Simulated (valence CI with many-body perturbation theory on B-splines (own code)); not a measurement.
The numbers below are computed, except where a source is named.
## Energy levels of Cm XLVII

Level of theory: valence CI with perturbative core correlation (CI+MBPT): four valence electrons over a frozen Dirac-Fock core [Kr] 4d10, a basis of 8 s, 8 p, 9 d, 9 f, 6 g, 3 h, 2 i functions for each j, with the one-electron correlation potential Σ1, the two-electron term Σ2, the three-electron term Σ3, Breit, model QED; selected CI, second order for the rest, scaled by the run's own slope (own B-spline code, finite nucleus).

No measured spectrum was set against this ion. As an estimate, large intervals hold to a few tenths of a per cent, small ones and those within an open d or f shell to about a per cent. Core correlation moves these levels by up to 10000 cm⁻¹, and in measured spectra 5 to 20 % of such shifts remained as error; rates that hang on mixing are uncertain with them. Only levels of the ground parity were solved; by the run's estimate the other parity begins above the list, which can be wrong where configurations are misplaced.

Levels 46 to 67 of 67, with energies above the lowest level, (4f5/2^4) J=4. "Leading %" is the weight of the configuration and term that name the level; weights of strongly mixed levels are sums over their largest components and can fall short. In the jj column 3d3/2^4 stands for four electrons in 3d with j = 3/2.

```
No.  Configuration  Term  J  E (cm⁻¹)  Leading %  Second component              Leading jj
 46            4f⁴    ³H  5    391650         37       14 % 4f⁴ ³G  4f5/2^2 4f7/2^2 (79 %)
 47            4f⁴    ³G  4    396270         54       20 % 4f⁴ ³H  4f5/2^2 4f7/2^2 (91 %)
 48            4f⁴    ³G  3    396560         42       29 % 4f⁴ ³F  4f5/2^2 4f7/2^2 (87 %)
 49            4f⁴    ⁵D  2    398270         38       27 % 4f⁴ ³F  4f5/2^2 4f7/2^2 (87 %)
 50            4f⁴    ⁵D  3    403020         33       31 % 4f⁴ ³F  4f5/2^2 4f7/2^2 (83 %)
 51            4f⁴    ¹L  8    408800         49       45 % 4f⁴ ³K  4f5/2^2 4f7/2^2 (96 %)
 52            4f⁴    ⁵D  0    412450         55       25 % 4f⁴ ¹S  4f5/2^2 4f7/2^2 (92 %)
 53            4f⁴    ³K  7    414470         60       20 % 4f⁴ ³I  4f5/2^2 4f7/2^2 (58 %)
 54            4f⁴    ³K  7    422880         51       19 % 4f⁴ ³I    4f5/2 4f7/2^3 (53 %)
 55            4f⁴    ⁵I  8    433010         43       26 % 4f⁴ ¹L    4f5/2 4f7/2^3 (86 %)
 56            4f⁴    ³H  5    437030         45       28 % 4f⁴ ³G  4f5/2^2 4f7/2^2 (79 %)
 57            4f⁴    ³F  3    437230         38       25 % 4f⁴ ³D  4f5/2^2 4f7/2^2 (83 %)
 58            4f⁴    ¹I  6    440050         40       30 % 4f⁴ ³I  4f5/2^2 4f7/2^2 (87 %)
 59            4f⁴    ³G  4    444150         33       23 % 4f⁴ ³F  4f5/2^2 4f7/2^2 (82 %)
 60            4f⁴    ³P  2    452720         40       25 % 4f⁴ ³D  4f5/2^2 4f7/2^2 (76 %)
 61            4f⁴    ³P  1    457210         51       34 % 4f⁴ ³D  4f5/2^2 4f7/2^2 (71 %)
 62            4f⁴    ³G  4    461520         47       20 % 4f⁴ ³H    4f5/2 4f7/2^3 (71 %)
 63            4f⁴    ³F  2    468330         40       28 % 4f⁴ ³P    4f5/2 4f7/2^3 (78 %)
 64            4f⁴    ³L  9    468750         72       28 % 4f⁴ ³M   4f5/2 4f7/2^3 (100 %)
 65            4f⁴    ³H  6    473340         53       25 % 4f⁴ ³I    4f5/2 4f7/2^3 (80 %)
 66            4f⁴    ³I  5    473510         28       18 % 4f⁴ ⁵F    4f5/2 4f7/2^3 (90 %)
 67            4f⁴    ³D  1    474010         53       30 % 4f⁴ ³P    4f5/2 4f7/2^3 (82 %)
```

Where two levels of one J and parity lie close, their mixing, g and order are uncertain.

Time and hardware: the calculation behind this needed 3.6 min on one thread of Intel Xeon at 2.3 GHz. The host was shared with other jobs, which can slow a run.
